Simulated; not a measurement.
Harmonic frequencies (cm⁻¹) at PBE0-D4/def2-TZVP from the program: 56, 80, 158, 379, 402, 442, 560, 609, 630, 1201, 1967, 2365.

Each molecule was computed in one conformer, which needn't be the lowest.

Question: Which molecule is it?
A. `NC1=CN1`
B. `N#C[O][InH][F]`
C. `O[CH2][ZnH]`
D. `F[CH]1[O][GeH2]1`

Answer: B.

Wall-clock times of runs on species here: PBE0-D4/def2-TZVP vibrational analysis (4 runs), 54 s to 2.2 min each. They ran on 2 to 4 threads of Arm Neoverse V1 (where recorded). Some shared hosts; development build.
